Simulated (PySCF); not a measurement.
## How the electrostatic solvation energy scales with the dielectric constant

System: H₂FNSe (SMILES N[Se]F), singlet, at a GFN2-xTB geometry. Level: PBE0/cc-pVDZ (PySCF). Sums are taken with unrounded values, so a last digit can differ.

IEF-PCM at a fixed geometry gives E(solvent) - E(gas) = -6.65 kcal/mol in water (ε = 78.3553). Other solvents: acetonitrile (ε = 35.688), methanol (ε = 32.613), chloroform (ε = 4.7113).

**Question.** Estimate the other solvents by scaling with f(ε) = (ε - 1)/(2ε + 1) (Onsager, for a dipole).

**Answer.** f = 0.4905 for water; each estimate is -6.65 × f(ε)/0.4905.
| solvent | f(ε) | estimate (kcal/mol) | IEF-PCM run (kcal/mol) |
|---|---|---|---|
| acetonitrile | 0.4793 | -6.50 | -6.50 |
| methanol | 0.4774 | -6.47 | -6.47 |
| chloroform | 0.3561 | -4.83 | -4.81 |
The scaling leaves out higher multipoles, the cavity's shape and the solute's polarisation. Cavity and dispersion terms are in neither column.
